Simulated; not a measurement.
Results of a calculation; reference values are marked as such.
Polarisability of the uranium ion U+, [Rn] 5f3 7s2, at imaginary frequency. Code: a radial shooting solver on a logarithmic mesh with Libxc functionals. Model: scalar-relativistic Kohn-Sham, LDA (Slater exchange, Perdew-Wang correlation), spin-polarised, spherical densities, finite nucleus; open shells are filled with parallel spins first (spin-orbit coupling, left out, can overturn this in heavy ions); Fermi nuclear charge, rms radius 5.8571 fm. Response by self-consistent Sternheimer equations with the Hartree and adiabatic LDA kernel, the relativistic mass of each level held fixed and spin-orbit coupling left out.

| w (hartree) | alpha1(iw) (bohr^3) |
|---|---|
| 0.00266 | 77.62 |
| 0.0143 | 77.22 |
| 0.0360 | 75.06 |
| 0.0697 | 68.91 |
| 0.118 | 57.36 |
| 0.186 | 42.55 |
| 0.280 | 28.93 |
| 0.413 | 19.02 |
| 0.605 | 12.51 |
| 0.892 | 8.138 |
| 1.35 | 5.026 |
| 2.12 | 2.812 |
| 3.59 | 1.354 |
| 6.94 | 0.5011 |
| 17.5 | 0.1125 |

Static values: alpha1 = 77.63 bohr^3 (11.50 angstrom^3; uncoupled 151.7).

Cost: the run behind this took 3.2 s of wall time on one thread (processor not recorded).
